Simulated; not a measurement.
The argon ion Ar2+, configuration [He] 2s2 2p5.5 3s2 3p4 4s0.5 (fractional occupations, a model configuration).

All-electron calculation, non-relativistic Kohn-Sham, exchange-only r2SCAN, spin-polarised, spherical densities, point nucleus; open shells are filled with parallel spins first; meta-GGA in the generalised Kohn-Sham scheme. Program: a radial shooting solver on a logarithmic mesh with Libxc functionals.

Energy parts (eV):
total: -14165.198
kinetic: 14165.198
electron-nucleus: -33136.959
Hartree: 5585.263
exchange: -778.701

Orbitals (lengths in bohr, moments of r in powers of bohr; <r^-3> diverges for s and p1/2):
| orbital | occ. | eigenvalue (eV) | <r^-3> |
|---|---|---|---|
| 1s up | 1 | -3179.781 | - |
| 1s down | 1 | -3177.389 | - |
| 2s up | 1 | -348.0807 | - |
| 2s down | 1 | -344.9090 | - |
| 2p up | 3 | -282.4123 | 129.0 |
| 2p down | 2.5 | -278.2613 | 128.0 |
| 3s up | 1 | -57.9335 | - |
| 3s down | 1 | -53.3955 | - |
| 3p up | 3 | -41.5048 | 13.93 |
| 3p down | 1 | -37.1390 | 13.42 |
| 3d up | 0 | -17.7667 | 0.9508 |
| 3d down | 0 | -13.9071 | 0.8995 |
| 4s up | 0.5 | -14.5207 | - |
| 4p up | 0 | -10.9992 | 1.853 |

The highest occupied level is 4s up at -14.521 eV. The configuration is held as typed, so some empty levels lie below it. Virial ratio -V/T = 2.00000. The density falls to 0.001 e/bohr^3 at r = 3.80 bohr. Spin moment in Bohr magnetons: 3. The spin density at the nucleus is 1.489 e/bohr^3 (1s -1.728, 2s 1.325, 3s 0.658, 4s 1.234), a Fermi contact field of 78.1 T.

Timing: the calculation behind this took 0.18 s on one thread (processor not recorded).
